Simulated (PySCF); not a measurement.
C5H4N (SMILES [c]1ccccn1), doublet, geometry from GFN2-xTB.

PySCF was given this input:
```python
from pyscf import gto, scf

mol = gto.Mole()
mol.atom = '''
    C     0.63209058   -1.22024868    0.00213114
    N    -0.64629227   -1.23442534   -0.05415938
    C    -1.34250590   -0.10541752   -0.06100991
    C    -0.67699484    1.10741371   -0.00646097
    C     0.71176925    1.11346857    0.05449419
    C     1.41491343   -0.08547821    0.06018361
    H    -2.41988510   -0.18337616   -0.10983212
    H    -1.23281981    2.03263606   -0.01143014
    H     1.24980916    2.05081684    0.09769064
    H     2.49130647   -0.11752659    0.10665885
'''
mol.basis = 'sto-3g'
mol.spin = 1
mol.verbose = 4
mol.symmetry = True
mol.build()

mf = scf.UHF(mol)
mf.kernel()
mf.analyze()
```

Task: Give the total energy at the level PySCF with HF/STO-3G.

Result: -242.9809 Eh

Task: Estimate the <S^2> that HF/STO-3G returns for this input.

Result: 0.803

Task: Give the nuclear repulsion energy at the level HF/STO-3G.

Result: 198.8924 Eh

Task: Estimate the HOMO energy that HF/STO-3G returns for this input.

Result: -7.92 eV

These values belong to the state on which the SCF converged, which isn't shown to be the lowest.
